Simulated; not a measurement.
Consider the substitution at a C–Si bond: `N[SiH](C=O)CCl` + `CCO` → `CCOC=O` + `N[SiH2]CCl`.

Isolated molecules relaxed with PBE0-D4/def2-TZVP; ΔE leaves out vibrations. CBS: MP2 limit from def2 TZ/QZ plus the TZ coupled-cluster correction, frozen cores. DFT in def2-TZVPP. B3LYP here is the variant with VWN-RPA as its local correlation; programs differ in this. Each species was taken in one conformer, which may not be the lowest.

```tsv
level	ΔE (kcal/mol)	difference from CCSD(T)/CBS
r2SCAN-D4	-17.8	-3.2
B3LYP-D4	-16.0	-1.4
ωB97X-V	-16.8	-2.2
ωB97M-V	-15.7	-1.1
B2PLYP	-16.6	-2.0
PBE	-16.5	-1.9
r2SCAN	-18.0	-3.4
MP2/def2-TZVPP	-16.3	-1.7
SCS-MP2/def2-TZVPP	-16.0	-1.4
CCSD/def2-TZVPP	-15.3	-0.7
HF/def2-QZVPP	-18.0	-3.4
MP2/def2-QZVPP	-15.7	-1.1
SCS-MP2/def2-QZVPP	-15.4	-0.8
HF/CBS(def2)	-18.0	-3.4
MP2/CBS(def2)	-15.3	-0.7
CCSD/CBS(def2)	-14.3	0.3
CCSD(T)/CBS	-14.6	0
```

Largest T1 diagnostic among the species: 0.014.

In def2-TZVPP, CCSD(T) changes the Hartree–Fock value by +2.5 kcal/mol (the triples alone add −0.3 kcal/mol) and MP2 changes it by +1.8 kcal/mol.

CCSD(T)/CBS has its own doubt, a few kJ/mol and more with outer-core shells, so smaller differences from it don't rank the levels.

Wall times of runs on species here: PBE0-D4/def2-TZVP vibrational analysis (2 runs), 63 to 98 s each. They ran on 2 threads of Intel Xeon 6975P-C (where recorded). Some shared hosts; development build.
